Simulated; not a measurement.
Two isomers of C4H8O2Si: A = `C#C[SiH](OC)OC`, B = `C=C[Si](O)(O)C=C`.

Gas-phase electronic energies from the program, PBE0-D4/def2-TZVP geometries. CBS: MP2 limit from def2 TZ/QZ plus the TZ coupled-cluster correction, frozen cores. DFT in def2-TZVPP. B3LYP here is the variant with VWN-RPA as its local correlation; programs differ in this. Each species was taken in one conformer, which may not be the lowest.

Problem. Which isomer does CCSD(T)/CBS put lower? Give the gap. (Best estimate.)

Solution. The calculation gave: B, by 166.0 kJ/mol.

Problem. Give E(B) − E(A) in kJ/mol with B2PLYP, B3LYP, MP2/def2-TZVPP, B3LYP-D4, CCSD/def2-TZVPP, HF/def2-TZVPP, r2SCAN-D4. (Estimate.)

Solution. The calculation gave: B2PLYP -154.6, B3LYP -156.0, MP2/def2-TZVPP -157.7, B3LYP-D4 -161.3, CCSD/def2-TZVPP -159.6, HF/def2-TZVPP -141.9, r2SCAN-D4 -167.8. None reverses the order clearly.

Largest T1 diagnostic: 0.012.

The D4 term adds −5.3 kJ/mol with B3LYP and −2.7 kJ/mol with PBE0; it sums over pairs of atoms, weighted by their polarisabilities, and B3LYP, whose exchange is more repulsive, gets the larger term. In def2-TZVPP, CCSD(T) changes the Hartree–Fock value by −20.3 kJ/mol (the triples alone add −2.6 kJ/mol) and MP2 changes it by −15.8 kJ/mol.

Wall times of runs on species here (15 atoms): PBE0-D4/def2-TZVPP single point (2 runs), 2 to 3.6 s each; PBE0-D4/def2-TZVP relaxation (2 runs), 25 to 76 s each. They ran on one NVIDIA H100 GPU, with 2 threads of AMD EPYC 7R13. The hosts and some GPUs were shared, so the times are rough. The program was a development build.
